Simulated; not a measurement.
Ra4+, 84 electrons, occupied as [Hg] 6p4.

Calculated with a radial shooting solver on a logarithmic mesh with Libxc functionals: scalar-relativistic Kohn-Sham, r2SCAN, spin-polarised, spherical densities, finite nucleus; open shells are filled with parallel spins first (spin-orbit coupling, left out, can overturn this in heavy ions); meta-GGA in the generalised Kohn-Sham scheme; Fermi nuclear charge, rms radius 5.7211 fm.

Energy parts (eV):
| part | energy |
|---|---|
| total | -679264.95 |
| kinetic | 784516.58 |
| electron-nucleus | -1704547.40 |
| Hartree | 252618.83 |
| exchange-correlation | -11852.95 |

Orbitals (lengths in bohr, moments of r in powers of bohr; <r^-3> diverges for s and p1/2; r(90%) holds 90 % of the orbital's charge):
[
 {"orbital": "1s up", "occ.": "1", "eigenvalue (eV)": "-104280.0", "r(90%)": "0.0269", "<1/r>": "113.5", "<r^-3>": "-"},
 {"orbital": "1s down", "occ.": "1", "eigenvalue (eV)": "-104279.9", "r(90%)": "0.0269", "<1/r>": "113.5", "<r^-3>": "-"},
 {"orbital": "2s up", "occ.": "1", "eigenvalue (eV)": "-19230.21", "r(90%)": "0.0954", "<1/r>": "26.74", "<r^-3>": "-"},
 {"orbital": "2s down", "occ.": "1", "eigenvalue (eV)": "-19230.19", "r(90%)": "0.0954", "<1/r>": "26.74", "<r^-3>": "-"},
 {"orbital": "2p up", "occ.": "3", "eigenvalue (eV)": "-16213.42", "r(90%)": "0.0922", "<1/r>": "22.83", "<r^-3>": "39430"},
 {"orbital": "2p down", "occ.": "3", "eigenvalue (eV)": "-16213.35", "r(90%)": "0.0922", "<1/r>": "22.83", "<r^-3>": "39430"},
 {"orbital": "3s up", "occ.": "1", "eigenvalue (eV)": "-4812.380", "r(90%)": "0.232", "<1/r>": "9.898", "<r^-3>": "-"},
 {"orbital": "3s down", "occ.": "1", "eigenvalue (eV)": "-4812.343", "r(90%)": "0.232", "<1/r>": "9.898", "<r^-3>": "-"},
 {"orbital": "3p up", "occ.": "3", "eigenvalue (eV)": "-3961.535", "r(90%)": "0.241", "<1/r>": "8.782", "<r^-3>": "9420"},
 {"orbital": "3p down", "occ.": "3", "eigenvalue (eV)": "-3961.485", "r(90%)": "0.241", "<1/r>": "8.782", "<r^-3>": "9420"},
 {"orbital": "3d up", "occ.": "5", "eigenvalue (eV)": "-3169.042", "r(90%)": "0.226", "<1/r>": "8.179", "<r^-3>": "1084"},
 {"orbital": "3d down", "occ.": "5", "eigenvalue (eV)": "-3168.988", "r(90%)": "0.226", "<1/r>": "8.179", "<r^-3>": "1084"},
 {"orbital": "4s up", "occ.": "1", "eigenvalue (eV)": "-1217.275", "r(90%)": "0.492", "<1/r>": "4.292", "<r^-3>": "-"},
 {"orbital": "4s down", "occ.": "1", "eigenvalue (eV)": "-1217.173", "r(90%)": "0.492", "<1/r>": "4.292", "<r^-3>": "-"},
 {"orbital": "4p up", "occ.": "3", "eigenvalue (eV)": "-937.7737", "r(90%)": "0.532", "<1/r>": "3.819", "<r^-3>": "2411"},
 {"orbital": "4p down", "occ.": "3", "eigenvalue (eV)": "-937.6731", "r(90%)": "0.532", "<1/r>": "3.819", "<r^-3>": "2411"},
 {"orbital": "4d up", "occ.": "5", "eigenvalue (eV)": "-637.2107", "r(90%)": "0.569", "<1/r>": "3.444", "<r^-3>": "250.5"},
 {"orbital": "4d down", "occ.": "5", "eigenvalue (eV)": "-637.0956", "r(90%)": "0.569", "<1/r>": "3.445", "<r^-3>": "250.6"},
 {"orbital": "4f up", "occ.": "7", "eigenvalue (eV)": "-312.9331", "r(90%)": "0.605", "<1/r>": "3.085", "<r^-3>": "54.24"},
 {"orbital": "4f down", "occ.": "7", "eigenvalue (eV)": "-312.8058", "r(90%)": "0.605", "<1/r>": "3.086", "<r^-3>": "54.26"},
 {"orbital": "5s up", "occ.": "1", "eigenvalue (eV)": "-283.7375", "r(90%)": "1.04", "<1/r>": "1.884", "<r^-3>": "-"},
 {"orbital": "5s down", "occ.": "1", "eigenvalue (eV)": "-283.4540", "r(90%)": "1.04", "<1/r>": "1.883", "<r^-3>": "-"},
 {"orbital": "5p up", "occ.": "3", "eigenvalue (eV)": "-200.2915", "r(90%)": "1.18", "<1/r>": "1.632", "<r^-3>": "523.6"},
 {"orbital": "5p down", "occ.": "3", "eigenvalue (eV)": "-200.1008", "r(90%)": "1.18", "<1/r>": "1.631", "<r^-3>": "522.6"},
 {"orbital": "5d up", "occ.": "5", "eigenvalue (eV)": "-107.7503", "r(90%)": "1.46", "<1/r>": "1.326", "<r^-3>": "42.54"},
 {"orbital": "5d down", "occ.": "5", "eigenvalue (eV)": "-107.4301", "r(90%)": "1.44", "<1/r>": "1.330", "<r^-3>": "42.78"},
 {"orbital": "6s up", "occ.": "1", "eigenvalue (eV)": "-71.6938", "r(90%)": "2.31", "<1/r>": "0.7972", "<r^-3>": "-"},
 {"orbital": "6s down", "occ.": "1", "eigenvalue (eV)": "-69.5017", "r(90%)": "2.30", "<1/r>": "0.8075", "<r^-3>": "-"},
 {"orbital": "6p up", "occ.": "3", "eigenvalue (eV)": "-51.2751", "r(90%)": "2.74", "<1/r>": "0.6638", "<r^-3>": "90.48"},
 {"orbital": "6p down", "occ.": "1", "eigenvalue (eV)": "-48.8162", "r(90%)": "2.75", "<1/r>": "0.6641", "<r^-3>": "91.21"}
]

The highest occupied level is 6p down at -48.816 eV. The spin density at the nucleus is -24.73 e/bohr^3 (1s -3.02, 2s 1.40, 3s 2.02, 4s 1.95, 5s 7.49, 6s -34.57). Spin moment in Bohr magnetons: 2. For comparison, the ionisation energy in NIST's Atomic Spectra Database is 53 eV (theoretical). In exact Kohn-Sham theory the highest level is minus the ionisation energy, but local and semilocal functionals leave it too shallow, through self-interaction and a potential that decays too fast; potentials with the right tail come closer. Summed over all electrons, <r^2> = 45.39 bohr^2, which gives a Langevin (diamagnetic) susceptibility term of -35.9 x 10^-6 cm^3/mol. The density falls to 0.001 e/bohr^3 at r = 3.54 bohr. The electron density at the nucleus is 4.846e+06 e/bohr^3 (large components only).

Cost: the calculation behind this took 0.25 s of wall time on one thread (processor not recorded).
